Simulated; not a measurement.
Results of a calculation; reference values are marked as such.
Species: Lv I. Configuration: [Rn] 5f14 6d10 7s2 7p4 (a chosen configuration; the ground configuration is not known). Level of theory: scalar-relativistic Kohn-Sham, PBEsol, spin-polarised, spherical densities, finite nucleus; open shells are filled with parallel spins first (spin-orbit coupling, left out, can overturn this in heavy ions); Fermi nuclear charge, rms radius 6.12 fm (estimated from 0.836 A^(1/3) + 0.57 fm) (a radial shooting solver on a logarithmic mesh with Libxc functionals).

Radial electron density D(r) = 4 pi r^2 rho(r):

```
   r/bohr * D(r) (the largest magnitude, 247, reaches the edge; | marks zero)
0.0005084 |         *
0.0005966 |           *
0.0007001 |             *
0.0008216 |               *
0.0009642 |                 *
 0.001131 |                    *
 0.001328 |                       *
 0.001558 |                          *
 0.001829 |                             *
 0.002146 |                                *
 0.002518 |                                   *
 0.002955 |                                      *
 0.003468 |                                        *
  0.00407 |                                         *
 0.004776 |                                         *
  0.00556 |                                        *
 0.006524 |                                       *
 0.007656 |                                     *
 0.008985 |                                   *
  0.01054 |                                  *
  0.01237 |                                  *
  0.01452 |                                    *
  0.01704 |                                        *
     0.02 |                                              *
  0.02347 |                                                   *
  0.02754 |                                                      *
  0.03232 |                                                     *
  0.03792 |                                                 *
   0.0445 |                                            *
  0.05222 |                                          *
  0.06129 |                                             *
  0.07192 |                                                  *
   0.0844 |                                                      *
  0.09904 |                                                   *
   0.1162 |                                            *
   0.1364 |                                      *
   0.1601 |                                      *
   0.1878 |                                          *
   0.2204 |                                         *
   0.2587 |                                 *
   0.3035 |                      *
   0.3562 |                 *
    0.418 |                  *
   0.4906 |                  *
   0.5757 |               *
   0.6756 |           *
   0.7928 |        *
   0.9229 |      *
    1.083 |    *
    1.271 |   *
    1.492 |  *
     1.75 | *
    2.054 |*
     2.41 |*
    2.829 |*
    3.319 *
    3.895 *
    4.571 *
    5.364 *
    6.295 *
    7.387 *
    8.669 *
    10.17 *
```

D(r) has 5 maxima, at r = 0.00463, 0.0291, 0.0858, 0.202, 0.460 bohr, and minima at 0.0113, 0.0522, 0.147, 0.380 bohr, inside which lie 1.76, 10.44, 30.32, 62.92 electrons.

The calculation behind this took 4 s of wall time on one thread (processor not recorded).
